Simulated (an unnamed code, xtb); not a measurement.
PBE against PBE0 for SiBr2, multiplicity 1. Each level is taken at its own relaxed geometries (xtb for GFN2-xTB; the unnamed code for the rest; where no basis is named, def2-TZVP; DFT functionals carry a dispersion term only where D3 is named).

The structure compared is the lowest at PBE0 among those that both levels reach and that pass the checks made (modes over 15 cm⁻¹, clear bonding, no singlet with degenerate open orbitals and, where defined, T1 under 0.022 for singlets or 0.03 for open shells and <S²> within 0.1 of the pure value). Its geometry at PBE0:

```xyz
3

Si     0.0000     0.0000    -0.9430
Br     1.7488     0.0000     0.4716
Br    -1.7488     0.0000     0.4716
```
Charge 0, spin multiplicity 1.

```json
[
 {"quantity": "mean Br–Si bond (Å)", "GFN2-xTB": "2.261", "PBE": "2.273", "PBE0": "2.249", "PBE − PBE0": "+0.023"},
 {"quantity": "highest mode (cm⁻¹)", "GFN2-xTB": "364", "PBE": "389", "PBE0": "407", "PBE − PBE0": "-18"},
 {"quantity": "harmonic zero-point energy (kcal/mol)", "GFN2-xTB": "1.20", "PBE": "1.27", "PBE0": "1.34", "PBE − PBE0": "-0.07"}
]
```

The ab initio and DFT runs are restricted. Only some starts were tried; other isomers or loose complexes may lie lower. Modes are matched by rank, not by symmetry. 

PBE0 is itself an approximate functional, so these are differences between two approximations. Differences are taken before rounding.
Bonds are judged by distance (1.2 times the sum of covalent radii, 1.32 for bridging hydrogen, 1.5 where pieces are held stiffly; atoms across a flat four-ring of two O, N, S or halogen bridges, and doubly bridged s-block atoms, are not joined).
